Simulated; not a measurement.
**Abstraction of H: CHBrCl2 + C2H5OS → CBrCl2 + C2H6OS**

Species: CHBrCl2 `ClC(Cl)Br`, singlet; C2H5OS `[CH2]S(C)=O`, doublet; CBrCl2 `Cl[C](Cl)Br`, doublet; C2H6OS (dimethyl sulfoxide) `CS(C)=O`, singlet. A radical takes H: the energy is the difference in strength between two C–H bonds in different surroundings.

Shapes, held fixed at every level: PBE0-D4/def2-TZVP. Flexible molecules stand in one conformer, not always the lowest. Programs: an electronic-structure code. The zero-point and thermal change to 298 K, harmonic and unscaled (PBE0-D4/def2-TZVP), is +3.3 kJ/mol.

Q: Estimate ΔH(298 K) of this reaction.

A: The highest level, CCSD(T)/def2-TZVPP, gives ΔH(298 K) = -34.0 kJ/mol; the levels span -41.1 to -34.0. The column of differences is taken from that level and isn't an error. No measured value is set beside it here. Open shells run unrestricted unless RO is named. Relativity is left out for Br unless named. Correlated rows may include outer-core shells of Br, which these sets cover unevenly. Core time is wall time times threads, on shared x86 and Arm servers, and rough.

```
                level                    kind  ΔH(298 K) (kJ/mol)  less CCSD(T)/def2-TZVPP core time (sum over the molecules)
     SPW92/def2-TZVPP                     LDA               -41.1                     -7.1                               19 s
    PBE-D4/def2-TZVPP                     GGA               -38.3                     -4.3                               33 s
 r2SCAN-D4/def2-TZVPP                meta-GGA               -37.4                     -3.4                               73 s
  BHLYP-D4/def2-TZVPP           global hybrid               -36.4                     -2.4                               48 s
r2SCAN0-D4/def2-TZVPP           global hybrid               -38.6                     -4.6                               83 s
   wB97X-V/def2-TZVPP  range-separated hybrid               -39.7                     -5.7                            1.9 min
   CCSD(T)/def2-TZVPP   coupled cluster or CI               -34.0                      0.0                             28 min
```

Cost: 32 timed runs behind this (inputs of 4 to 10 atoms) took 0.85 s to 3.5 min of wall time each (median 4.5 s), on 4 threads of Arm Neoverse V1 or Arm Neoverse V2 (where recorded). Among them: PBE-D4/def2-TZVPP single point (4 runs), 1.6 to 2.6 s each; BHLYP-D4/def2-TZVPP single point (4 runs), 1.9 to 3.8 s each; r2SCAN-D4/def2-TZVPP single point (4 runs), 3.2 to 5.5 s each; wB97X-V/def2-TZVPP single point (4 runs), 4.9 to 9 s each; PBE0-D4/def2-TZVP vibrational analysis (4 runs), 32 to 86 s each; CCSD(T)/def2-TZVPP single point (4 runs), 15 s to 3.5 min each. The times give a sense of scale, and aren't a controlled comparison. Some hosts were shared, and the program was a development build.
